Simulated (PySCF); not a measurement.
Cartesian coordinates in Å; atom numbers follow the order of the lines, from 1:
```xyz
17

Hf   -0.271   -0.500   -1.499
C     0.339    0.536    0.692
C     1.208    1.752    0.709
C    -1.081    0.509    0.623
C    -1.509   -0.841    0.624
C    -0.357   -1.663    0.699
C     0.777   -0.816    0.738
H     2.176    1.558    0.225
H     1.404    2.069    1.746
H     0.727    2.593    0.188
H    -1.727    1.384    0.558
H    -2.539   -1.189    0.555
H    -0.347   -2.752    0.701
H     1.817   -1.139    0.781
Cl    1.952   -0.492   -2.296
Cl   -1.295    1.369   -2.509
Cl   -1.304   -2.379   -2.475
```

[PySCF 2.14: NMR shieldings at KT2/pcSseg-1 (def2-TZVP on Hf)/GIAO; PBE0-D3(BJ)/def2-SVP geometry; scalar relativity only through the core potential; one conformer; gas phase; averaged over atoms made equivalent by symmetry, fast rotation or ring inversion]

Referencing at the same level of theory: ¹³C, ¹H vs TMS; ³⁵Cl vs HCl.

```tsv
atoms	nucleus	count	δ (ppm)
H11/H14	¹H	2	6.43
C4/C7	¹³C	2	?
Cl15/Cl16/Cl17	³⁵Cl	3	?
C5/C6	¹³C	2	110.0
C2	¹³C	1	123.9
H8/H9/H10	¹H	3	2.38
H12/H13	¹H	2	6.35
C3	¹³C	1	17.8
```

**Question.** Complete the table.

**Answer.** 
- C4/C7: 113.0 ppm, carbon bonded to 2 C, Hf, H
- Cl15/Cl16/Cl17: 398 ppm, chlorine bonded to Hf

Hf is described by an effective core potential, so it has no shielding of its own here; spin–orbit effects on the atoms bonded to it, which can be large, are absent, and the values of these neighbours are rough. Shifts are as computed, not scaled to solution data. Of 1211 compounds with measured shifts, 218 miss one by over three times the rms of a fit or turn the order of signals round; such compounds aren't used in these exercises. The averaged Cl atoms aren't alike in the static structure (σ from 519 to 557 ppm); the average presumes fast exchange among these sites.

Cost: the KT2/pcSseg-1 Hf:def2-TZVP NMR shielding run behind this (17 atoms in its input) took 2.1 min (wall time) on one thread of Arm Neoverse N1, with a peak memory of 1.2 GiB. The host was shared, so the time is rough.
